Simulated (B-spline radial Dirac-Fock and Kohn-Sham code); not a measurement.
Radiative decay of the L1 hole in Md²⁺

System: the Md²⁺ ion, 1s2 2s2 2p6 3s2 3p6 3d10 4s2 4p6 4d10 4f14 5s2 5p6 5d10 5f13 6s2 6p6, inside a Watson sphere of charge -2 and radius 1.6 Å (a model of the Madelung potential; inside it an electron's potential energy is raised by 18.0 eV).

Method: independent-particle rates on relativistic LDA orbitals of the hole state (multipoles up to L = 3, Coulomb Auger matrix elements, transition energies from Dirac-Fock). Computed with a radial finite-basis atomic code.

```
 line  multipole  energy (eV)  rate (s⁻¹)  share (%)
L1-L3         E1       7041.7    5.67e+14       9.34
L1-M2         E1      21388.3    2.22e+15       36.5
L1-M3         E1      22834.8    1.46e+15       24.0
L1-M4         E2      23505.7    1.25e+14       2.06
L1-M5         E2      23778.4    1.85e+14       3.04
L1-N2         E1      26571.0    6.14e+14       10.1
L1-N3         E1      26968.7    4.91e+14       8.08
L1-N4         E2      27287.5    2.27e+13      0.374
L1-N5         E2      27357.7    3.68e+13      0.605
L1-N7         E3            –    6.98e+11     0.0115
L1-O2         E1      28007.9    1.64e+14       2.71
L1-O3         E1      28109.7    1.34e+14       2.21
L1-O4         E2      28236.6    4.67e+12     0.0768
L1-O5         E2      28251.9    7.62e+12      0.125
L1-P2         E1      28359.0    2.80e+13      0.460
L1-P3         E1      28375.5    2.00e+13      0.329
```

The listed lines hold 100.0 % of the radiative rate. A dash stands for an energy that rests on an unreliable hole state. The radiative width is 4.00 eV in the length form and 4.04 eV in the velocity form; the two differ because the transition energies are not eigenvalue differences of the potential that gave the orbitals.
